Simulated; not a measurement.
A set of 12 reactions (carbene extrusion), with CCSD(T)/CBS values in kJ/mol:

```
                                                             reaction     ΔE
`C[O][Ti]([F])([F])[F]` → `[CH2]` (triplet) + `[OH][Ti]([F])([F])[F]`  398.5
       `C[NH2+][B-](O)(O)O` → `[CH2]` (triplet) + `[NH3+][B-](O)(O)O`  413.1
                       `C=CC(=S)OC` → `[CH2]` (triplet) + `C=CC(O)=S`  394.7
                             `CCCCSCC` → `CCCCSC` + `[CH2]` (triplet)  436.8
                         `CC#CCCCCC` → `CC#CCCCC` + `[CH2]` (triplet)  435.1
                     `CCOC(C)(C)C` → `COC(C)(C)C` + `[CH2]` (triplet)  448.3
                             `C=CC(C)F` → `C=CCF` + `[CH2]` (triplet)  454.3
`C[S][Zr]([F])([F])[F]` → `[CH2]` (triplet) + `[F][Zr]([F])([F])[SH]`  422.0
      `C[NH][Ga]([CH3])[CH3]` → `[CH2]` (triplet) + `C[NH][GaH][CH3]`  471.6
         `CC1[SiH2]C[SiH2]1` → `C1[SiH2]C[SiH2]1` + `[CH2]` (triplet)  423.1
                     `CC/C=C(/C)CC` → `CCC=C(C)C` + `[CH2]` (triplet)  434.1
                   `CB[SiH](C)Cl` → `B[SiH](C)Cl` + `[CH2]` (triplet)  491.1
```

Program: an electronic-structure code. Geometries: PBE0-D4/def2-TZVP. ΔE: electronic, gas phase. CCSD(T)/CBS adds triple-zeta CCSD(T) − MP2 to the extrapolated MP2 energy (def2 sets, frozen cores). This one scheme is used for every species. Functionals use def2-TZVPP. B3LYP here is the variant with VWN-RPA as its local correlation; programs differ in this. Triplets are unrestricted, without spin–orbit coupling. Elements past krypton have def2 core potentials. For Ga, Ti, Zr outer-core shells are correlated without core-valence functions, which leaves a few kJ/mol of doubt a bond. Scalar relativity is left out up to krypton. One conformer a species, not always the lowest. Close contacts that the SMILES don't draw, and that count in the energies: H···Zr 2.64 Å in `C[S][Zr]([F])([F])[F]`.

(1) Give the mean, mean absolute and largest difference (level minus CCSD(T)/CBS, kJ/mol) for: LDA (SPW92), revPBE-D4, B97M-V, B3LYP-D4, BHLYP-D4, BLYP, PBE0, BHLYP, HF/def2-SVP, HF/def2-TZVPP, MP2/def2-TZVPP, HF/def2-QZVPP, SCS-MP2/def2-QZVPP, CCSD/CBS(def2). (Estimate.)

The largest T1 diagnostic in the set is 0.023, for `[OH][Ti]([F])([F])[F]` (customary mark 0.02).

CCSD(T)/CBS is a level of theory with its own doubt, and the functionals carry their triple-zeta basis error, so these figures describe this set and don't rank the functionals.

## Answers

(1) The program gave:
```json
{"level": "LDA (SPW92)", "mean": "72.9", "mean absolute": "72.9", "largest": "81.9"}
{"level": "revPBE-D4", "mean": "-7.5", "mean absolute": "7.5", "largest": "-14.4"}
{"level": "B97M-V", "mean": "-1.1", "mean absolute": "3.1", "largest": "-13.7"}
{"level": "B3LYP-D4", "mean": "-7.6", "mean absolute": "7.6", "largest": "-12.8"}
{"level": "BHLYP-D4", "mean": "-19.3", "mean absolute": "19.3", "largest": "-24.6"}
{"level": "BLYP", "mean": "-22.2", "mean absolute": "22.2", "largest": "-27.1"}
{"level": "PBE0", "mean": "-9.4", "mean absolute": "9.4", "largest": "-13.4"}
{"level": "BHLYP", "mean": "-27.5", "mean absolute": "27.5", "largest": "-32.7"}
{"level": "HF/def2-SVP", "mean": "-141.1", "mean absolute": "141.1", "largest": "-157.3"}
{"level": "HF/def2-TZVPP", "mean": "-149.7", "mean absolute": "149.7", "largest": "-157.8"}
{"level": "MP2/def2-TZVPP", "mean": "2.1", "mean absolute": "2.1", "largest": "3.1"}
{"level": "HF/def2-QZVPP", "mean": "-149.7", "mean absolute": "149.7", "largest": "-158.3"}
{"level": "SCS-MP2/def2-QZVPP", "mean": "9.8", "mean absolute": "9.8", "largest": "12.2"}
{"level": "CCSD/CBS(def2)", "mean": "-11.8", "mean absolute": "11.8", "largest": "-13.6"}
```

Wall times of runs on species here (3 to 22 atoms): revPBE-D4/def2-TZVPP single point (25 runs), 0.46 to 15 s each on 2 to 4 threads, plus one NVIDIA H100 GPU for 9 of the runs; BHLYP-D4/def2-TZVPP single point (25 runs), 0.41 to 11 s each on 2 to 4 threads, plus one NVIDIA H100 GPU for 9 of the runs; CCSD(T)/def2-SVP single point (25 runs), 0.46 to 19 s each on 2 to 4 threads, plus one NVIDIA H100 GPU for 9 of the runs; B97M-V/def2-TZVPP single point (25 runs), 1.1 to 15 s each on 2 to 4 threads, plus one NVIDIA H100 GPU for 9 of the runs; PBE0-D4/def2-TZVP relaxation (25 runs), 2.4 s to 1.9 min each on 2 to 4 threads, plus one NVIDIA H100 GPU for 9 of the runs; PBE0-D4/def2-TZVP vibrational analysis (17 runs), 1.9 s to 3.5 min each on 2 to 4 threads, plus one NVIDIA H100 GPU for one of the runs. They ran on various AMD EPYC, Arm Neoverse and Intel Xeon processors (where recorded). Some hosts and some GPUs were shared with other jobs. The program was a development build.
